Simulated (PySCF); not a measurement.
**How methods differ on the ionisation energy of Md⁶⁰⁺**

Md⁶⁰⁺ [Kr] 4d5 [4d3/2^4 4d5/2^1, M_J = 5/2] → Md⁶¹⁺ [Kr] 4d4 [4d3/2^4, M_J = 0], as a difference of total energies. Computed with PySCF 2.14 in an uncontracted even-tempered set (16 s from 11 bohr⁻², ratio 2.8; 14 p from 14 bohr⁻², ratio 2.8; 9 d from 14 bohr⁻², ratio 2.8; 3 f from 53 bohr⁻², ratio 3), with the two-component X2C-1e Hamiltonian. Correlated levels: [Ar] 3d10 frozen; the 90 highest virtual spinors dropped. "Screened" scales the spin-orbit matrix elements by Boettger's factors to mimic the two-electron term; Breit and QED terms are absent.

```
                    method  ionisation energy (eV)
           GHF (spin-free)                  3981.5
          GMP2 (spin-free)                  3981.3
 GHF (screened spin-orbit)                  3925.6
GMP2 (screened spin-orbit)                  3925.4
```

Breit and QED terms and the two-electron picture change are absent.

The spin-free rows relax to the high-spin LS determinant and lack the spin-orbit shift.

The labels give the starting determinants; with spin-orbit coupling the two ends relaxed to ⟨J²⟩ = 8.75, ⟨L²⟩ = 7.47, ⟨S²⟩ = 2.83 and ⟨J²⟩ = 0.00, ⟨L²⟩ = 2.75, ⟨S²⟩ = 2.75.

For comparison: 3926 ± 10 eV (theoretical estimate listed by NIST; NIST Atomic Spectra Database, ionization energies).
